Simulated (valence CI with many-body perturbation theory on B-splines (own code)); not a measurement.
# Ladder of approximations for Rn71+

Calculated by relativistic CI+MBPT: five valence electrons over a frozen Dirac-Fock core [Ne], radial functions for each j: 9 s, 9 p, 8 d, 6 f, 3 g, 1 h, with the one-electron correlation potential Σ1, the two-electron term Σ2, the three-electron term Σ3, Breit, model QED; selected CI, second order for the rest (own B-spline code, finite nucleus).

The last digits are not significant, and no measured levels were compared; by estimate large intervals hold to a few tenths of a per cent, small ones and those within an open d or f shell to about a per cent. Among the levels kept, up to 620 cm⁻¹ of a level comes from second order outside the variational space, and about a tenth of that is noise between levels of different J, which matters for small intervals.

Each rung adds one term. CI alone is the Dirac-Coulomb CI over the frozen core; QED comes last and gives the full result, which names the levels. Energies are above (3s^2 3p1/2^2 3p3/2) J=3/2 on the same rung, in eV.

Levels are named by their leading jj configuration (3d3/2^4 stands for four electrons in 3d with j = 3/2), which in mixed levels can hold well under half, so a name can repeat and another be missing. Letters in brackets count levels of one name in rising energy.

```csv
Level,CI alone
(3s^2 3p1/2^2 3d3/2) J=3/2,282.4
(3s^2 3p1/2^2 3d5/2) J=5/2,466.1
(3s^2 3p1/2 3p3/2^2) J=3/2,729.0
(3s^2 3p1/2 3p3/2^2) J=5/2,743.8
(3s^2 3p1/2 3p3/2^2) J=1/2,761.4
(3s 3p1/2^2 3p3/2^2) J=5/2,954.9
(3s 3p1/2^2 3p3/2^2) J=3/2,987.4
(3s 3p1/2^2 3p3/2^2) J=1/2,991.8
(3s^2 3p1/2 3p3/2 3d3/2) J=5/2 [a],1008.5
(3s^2 3p1/2 3p3/2 3d3/2) J=1/2 [a],1011.8
(3s^2 3p1/2 3p3/2 3d3/2) J=3/2 [a],1013.7
(3s^2 3p1/2 3p3/2 3d3/2) J=7/2,1024.2
(3s^2 3p1/2 3p3/2 3d3/2) J=5/2 [b],1060.7
(3s^2 3p1/2 3p3/2 3d3/2) J=1/2 [b],1074.5
(3s^2 3p1/2 3p3/2 3d3/2) J=3/2 [b],1077.9
(3s^2 3p1/2 3p3/2 3d5/2) J=7/2 [a],1174.2
```

(1) What do these energies become with core correlation, Breit and QED?

(2) How does the ionisation energy move along the ladder, and which term matters most?

## Answers

(1) (3s^2 3p1/2^2 3d3/2) J=3/2 279.0 (-3.44); (3s^2 3p1/2^2 3d5/2) J=5/2 458.9 (-7.18); (3s^2 3p1/2 3p3/2^2) J=3/2 721.8 (-7.25); (3s^2 3p1/2 3p3/2^2) J=5/2 735.4 (-8.36); (3s^2 3p1/2 3p3/2^2) J=1/2 754.3 (-7.10); (3s 3p1/2^2 3p3/2^2) J=5/2 945.6 (-9.33); (3s 3p1/2^2 3p3/2^2) J=3/2 978.0 (-9.46); (3s 3p1/2^2 3p3/2^2) J=1/2 983.3 (-8.54); (3s^2 3p1/2 3p3/2 3d3/2) J=5/2 [a] 996.7 (-11.77); (3s^2 3p1/2 3p3/2 3d3/2) J=1/2 [a] 1001.3 (-10.49); (3s^2 3p1/2 3p3/2 3d3/2) J=3/2 [a] 1002.5 (-11.16); (3s^2 3p1/2 3p3/2 3d3/2) J=7/2 1011.3 (-12.90); (3s^2 3p1/2 3p3/2 3d3/2) J=5/2 [b] 1048.7 (-12.04); (3s^2 3p1/2 3p3/2 3d3/2) J=1/2 [b] 1063.4 (-11.06); (3s^2 3p1/2 3p3/2 3d3/2) J=3/2 [b] 1066.2 (-11.63); (3s^2 3p1/2 3p3/2 3d5/2) J=7/2 [a] 1160.1 (-14.13).

(2) CI alone 8724.3, + Σ1 8725.2, + Σ2 8725.5, + Σ3 8724.9, + Breit 8716.4, + QED 8715.1 eV. The largest step is Breit, -8.5 eV. NIST lists 8710 ± 60 eV (theoretical).

Run time: the run behind this took 3 min of wall time on one thread of AMD EPYC 7R43 (Zen 3). The host was shared with other jobs, which can slow a run.
